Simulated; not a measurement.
Family: metal-centred boron wheels and drums. Gas-phase values, no solvent. Each species was relaxed from one start; no search for lower structures was made at this level. Multiplicities of some members were assumed. In the def2 sets, heavy atoms carry core potentials.

Level of theory: PBE-D3(BJ)/def2-SVPD // PBE-D3(BJ)/def2-SVP.

```csv
species,HOMO–LUMO gap (eV),coordination number
RuB9- wheel,1.54,9
IrB9 wheel,1.55,9
TaB10- wheel,0.58,10
NbB10- wheel,0.83,10
RhB18- drum,–,18
```
